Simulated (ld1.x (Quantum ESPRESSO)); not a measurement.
Results of a calculation; reference values are marked as such.
## Hardness and transferability of assorted potentials

Generated with ld1.x 7.5 (TM, RRKJ, ultrasoft, PAW), atompaw 4.2 or ONCVPSP 4.0.1. The cutoff is in Ry: for ld1.x and atompaw files where the sum of valence levels is converged to 10 mRy in a Bessel basis, for ONCV files where the hardest occupied wave has 1 mHa per electron of residual kinetic energy. The error is the largest all-electron minus pseudo excitation energy over each file’s own test configurations (ionisations up to +4, promotions, holes and added fractions of an electron), all of which were solved. The labels leave out finer settings (local radius, basis sizes, second energies), which also bear on the numbers. Spin-polarised tests are not counted. The rows are a selection from randomly drawn settings: files with unsolved tests, undetermined cutoffs or missed reference levels are left out.

A true bound ghost makes a file unfit for plane-wave use even where its test errors are small: the radial tests pick states by their node count and pass the ghost by.

```csv
element,potential,cutoff (Ry),largest error (meV),bound ghosts
O,"ultrasoft, PBE, scalar-relativistic, rc 0.90/1.35 (sp), local smoothed, core correction yes, reference 2s2 2p2.5",40,+117,none
Ga,"TM, PBEsol, scalar-relativistic, rc 2.00/1.90/1.85 (spd), local s, core correction yes, reference 4s2 4p1",15,-189,d
Ru,"TM, PBEsol, fully relativistic, rc 2.90/3.85/1.75 (spd), local s, core correction no, reference 4d7 5s1 5p0",50,-433,none
Sn,"RRKJ, PBE, scalar-relativistic, rc 1.90/1.90/1.45 (spd), local s, core correction yes, reference 4d10 5s2 5p2",80,-327,none
Au,"TM, revPBE, fully relativistic, rc 2.20/2.85/2.05 (spd), local s, core correction yes, reference 5d9 6s0 6p0",45,-127,none
Po,"TM, PBEsol, fully relativistic, rc 1.50/2.10/1.85 (spd), local s, core correction yes, reference 6s2 6p4",60,-151,"d3/2, d5/2"
```

Problem. Fill in the row for Ne: ultrasoft, PBE, scalar-relativistic, rc 0.65/1.10 (sp), local smoothed, core correction yes, reference 2s2 2p6.

Solution. cutoff 70 Ry, largest error +783 meV, bound ghosts: none.

Problem. Fill in the row for W: TM, PBE, scalar-relativistic, rc 2.25/2.70/2.10 (spd), local smoothed, core correction yes, reference 5d4 6s2 6p0.

Solution. cutoff 30 Ry, largest error -153 meV, bound ghosts: none.

Run times: 8 timed runs behind this took 0.81 to 3.8 s of wall time each (median 1.7 s), on one thread (processor not recorded).
